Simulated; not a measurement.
Candidate structures and what became of them. AlH4. Multiplicity 2 throughout.

Method: frozen-core CCSD(T)/def2-TZVP, unrestricted as run.

```csv
,start,first stationary point,final structure,point group,ΔE (kcal/mol)
A,square planar,saddle of order 3 (D4h; square planar),"separated AlH3 + H (closest contact H···H 4.2 Å), [AlH3].[H]; against B: another conformation or arrangement",C2v,1.1
B,seesaw,minimum,"complex of AlH3 + H (closest contact Al···H 2.2 Å), [AlH3].[H]",C3v,0.0
C,trigonal monopyramidal,minimum,"complex of AlH3 + H (closest contact Al···H 2.2 Å), [AlH3].[H]",C3v,0.0
D,tetrahedral,minimum,"complex of AlH3 + H (closest contact Al···H 2.2 Å), [AlH3].[H]",C3v,0.0
E,square pyramidal with the centre at the apex,saddle of order 3 (D4h; square planar),"separated AlH3 + H (closest contact H···H 4.2 Å), [AlH3].[H]; against B: another conformation or arrangement",C2v,1.1
```

A symmetric start tends to keep its symmetry and may stop on a saddle point; such points were followed down their imaginary modes. ΔE is the electronic energy of the final structure above the lowest one found. Bonds are judged by distance (1.2 times the sum of covalent radii, 1.32 for bridging hydrogen, 1.5 where pieces are held stiffly; atoms across a flat four-ring of two O, N, S or halogen bridges, and doubly bridged s-block atoms, are not joined). These are local relaxations, not a global search.
Which piece holds the spin is not read from the run.
A, E: Distances between the pieces and their soft modes are only loosely converged.
